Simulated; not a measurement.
A nucleus of charge 106.4 with 106 electrons, 106 electrons, occupied as [Rn] 5f14 6d4 7s2.

Calculated with a radial shooting solver on a logarithmic mesh with Libxc functionals: Dirac Kohn-Sham, LDA (Slater exchange, Perdew-Wang correlation), spin-unpolarised, spherical densities, point nucleus; open shells fill j = l - 1/2 first.

Energy parts (eV):
part                       energy
total                 -1121879.92
kinetic                1540110.12
electron-nucleus      -3051741.80
Hartree                 406481.09
exchange-correlation    -16729.32

Orbitals (lengths in bohr, moments of r in powers of bohr):
orbital  occ.  eigenvalue (eV)      <r^2>
1s1/2       2        -167499.3  0.0001668
2s1/2       2        -33205.17   0.002396
2p1/2       2        -32130.46   0.001588
2p3/2       4        -23975.82   0.002741
3s1/2       2        -8756.802    0.01573
3p1/2       2        -8275.896    0.01391
3p3/2       4        -6326.652    0.01991
3d3/2       4        -5625.039    0.01465
3d5/2       6        -5272.311    0.01619
4s1/2       2        -2421.443    0.07114
4p1/2       2        -2197.676    0.06975
4p3/2       4        -1653.762    0.09459
4d3/2       4        -1318.351    0.09070
4d5/2       6        -1226.330    0.09795
4f5/2       6        -784.3828    0.08574
4f7/2       8        -757.9206    0.08898
5s1/2       2        -592.1572     0.2814
5p1/2       2        -496.7184     0.2963
5p3/2       4        -347.0522     0.4016
5d3/2       4        -211.9866     0.4678
5d5/2       6        -190.3811     0.5082
6s1/2       2         -96.0070      1.278
6p1/2       2         -65.1563      1.532
6p3/2       4         -38.9463      2.308
5f5/2       6         -36.3290     0.8391
5f7/2       8         -32.4753     0.8893
7s1/2       2          -9.8367      9.356
6d3/2       4          -7.7586      5.436
6d5/2       0          -6.2388      6.517

The highest occupied level is 6d3/2 at -7.759 eV. Summed over all electrons, <r^2> = 78.29 bohr^2, which gives a Langevin (diamagnetic) susceptibility term of -62 x 10^-6 cm^3/mol. The density falls to 0.001 e/bohr^3 at r = 4.59 bohr.

Timing: the run behind this took 0.35 s of wall time on one thread (processor not recorded).
